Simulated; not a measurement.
Q: The mean radii <r> (bohr) of the occupied orbitals of an atom or ion are listed with their occupations. Method: Dirac Kohn-Sham, Wu-Cohen GGA, spin-unpolarised, spherical densities, finite nucleus; Fermi nuclear charge, rms radius of each element as measured or else 0.836 A^(1/3) + 0.57 fm; computed with a radial shooting solver on a logarithmic mesh with Libxc functionals.

orbital  occ.      <r>
1s1/2       2  0.01302
2s1/2       2  0.05378
2p1/2       2  0.04331
2p3/2       4  0.05395
3s1/2       2   0.1399
3p1/2       2   0.1310
3p3/2       4   0.1499
3d3/2       4   0.1290
3d5/2       6   0.1345
4s1/2       2   0.2978
4p1/2       2   0.2945
4p3/2       4   0.3281
4d3/2       4   0.3200
4d5/2       6   0.3294
4f5/2       6   0.3071
4f7/2       5   0.3113

Name the element and its charge. Open shells, if any, fill j = l - 1/2 first.

A: Z = 95, americium, charge +38: Am38+ in [Kr] 4d10 4f11. The 1s radius gives Z: for a bare nucleus <r> = (2 gamma + 1)/(2Z) with gamma = sqrt(1 - (Z/c)^2), 0.01285 bohr for Z = 95, and screening makes it slightly larger (0.01302 here). The occupations add up to 57, and the charge is Z minus that.

The run behind this took 0.18 s of wall time on one thread (processor not recorded).
